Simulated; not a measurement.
Cost and result for the atomization energy of C2H5InO (9 atoms, 7 bonds).

```xyz
9

C    -0.068   -0.544    1.190
C     1.025   -0.070    0.581
In    0.988    1.987   -0.415
O    -0.631    0.466   -1.808
H    -0.101   -1.487    1.737
H    -1.011    0.010    1.202
H     1.915   -0.702    0.663
H    -1.564    0.573   -2.009
H    -0.552   -0.233   -1.141
```

Total charge 0; spin multiplicity 1. Correlated methods include outer-core shells of In, which these sets cover unevenly. In: def2 effective core potential. The bonds changed during the relaxation, so this is another structure than the one it started from. All single points use the PBE0-D4/def2-TZVP geometry. It is one conformer, not always the lowest. Program: an electronic-structure code. All runs use 2 threads of an Arm Neoverse V1 on a shared host. Times are those of one run each, without the atoms' runs, and a repeat can differ threefold. Electronic energies, without spin–orbit coupling; frozen cores. CCSD(T)/CBS adds CCSD(T) − MP2 in def2-TZVPP to the MP2 limit, and its time is that of the two runs behind it. T1 = 0.014. With those shells the extrapolation isn't a true limit. HSE06 is the plane-wave form, built on full-range PBE exchange.

CCSD(T)/CBS is a level of theory with its own doubt, some kJ/mol a heavy atom from the limit and from the frozen cores, so smaller differences don't rank the functionals.

```json
{"level": "revPBE-D4/def2-TZVPP", "functions": "213", "wall time": "2.9 s"}
{"level": "BLYP-D4/def2-TZVPP", "functions": "213", "wall time": "3.1 s"}
{"level": "PBE-D4/def2-TZVPP (with forces)", "functions": "213", "wall time": "3.6 s"}
{"level": "HSE06-D4/def2-TZVPP", "functions": "213", "wall time": "4.3 s"}
{"level": "CAM-B3LYP-D4/def2-TZVPP", "functions": "213", "wall time": "4.5 s"}
{"level": "r2SCANh-D4/def2-TZVPP", "functions": "213", "wall time": "6.5 s"}
{"level": "r2SCAN-D4/def2-TZVPP (with forces)", "functions": "213", "wall time": "7 s"}
{"level": "CCSD(T)/def2-SVP", "functions": "93", "wall time": "7.5 s"}
{"level": "B2PLYP/def2-TZVPP", "functions": "213", "wall time": "8 s"}
{"level": "ωB97X-V/def2-TZVPP", "functions": "213", "wall time": "12 s"}
{"level": "MP2/def2-QZVPP", "functions": "403", "wall time": "29 s"}
{"level": "CCSD(T)/def2-TZVPP", "functions": "213", "wall time": "3 min"}
{"level": "CCSD(T)/CBS(def2)", "functions": "–", "wall time": "3.5 min"}
```

(1) What atomization energy does each give, and how far from CCSD(T)/CBS? (An estimate is asked.)

Results:

(1) The calculation gave: 
```csv
level,atomization (kcal/mol),difference from CCSD(T)/CBS,per bond
revPBE-D4/def2-TZVPP,748.7,-6.1,-0.9
BLYP-D4/def2-TZVPP,753.9,-0.9,-0.1
PBE-D4/def2-TZVPP (with forces),767.7,12.9,1.8
HSE06-D4/def2-TZVPP,750.4,-4.4,-0.6
CAM-B3LYP-D4/def2-TZVPP,752.3,-2.5,-0.4
r2SCANh-D4/def2-TZVPP,745.0,-9.8,-1.4
r2SCAN-D4/def2-TZVPP (with forces),750.7,-4.1,-0.6
CCSD(T)/def2-SVP,711.7,-43.1,-6.2
B2PLYP/def2-TZVPP,743.0,-11.8,-1.7
ωB97X-V/def2-TZVPP,748.6,-6.2,-0.9
MP2/def2-QZVPP,757.7,2.9,0.4
CCSD(T)/def2-TZVPP,734.4,-20.4,-2.9
CCSD(T)/CBS(def2),754.8,0.0,0.0
```

From r2SCAN to r2SCAN0 (25 % exact exchange), in def2-TZVPP and without D4, the atomization energy moves by −14.3 kcal/mol: exact exchange takes away binding that semilocal exchange gives to molecules. At CCSD(T), def2-SVP lies −43.2 kcal/mol from the extrapolated value and def2-TZVPP −20.4 kcal/mol: correlation converges slowly with the basis, and small sets miss more of it in the bonded molecule than in its fragments. The D4 term adds +7.5 kcal/mol with B3LYP and +3.9 kcal/mol with PBE0; it sums over pairs of atoms, weighted by their polarisabilities, and B3LYP, whose exchange is more repulsive, gets the larger term.

B3LYP here is the variant with VWN-RPA as its local correlation; programs differ in this.

Spin–orbit coupling would lower the free In atoms strongly, and the atomization energy with them, by more than many differences here.
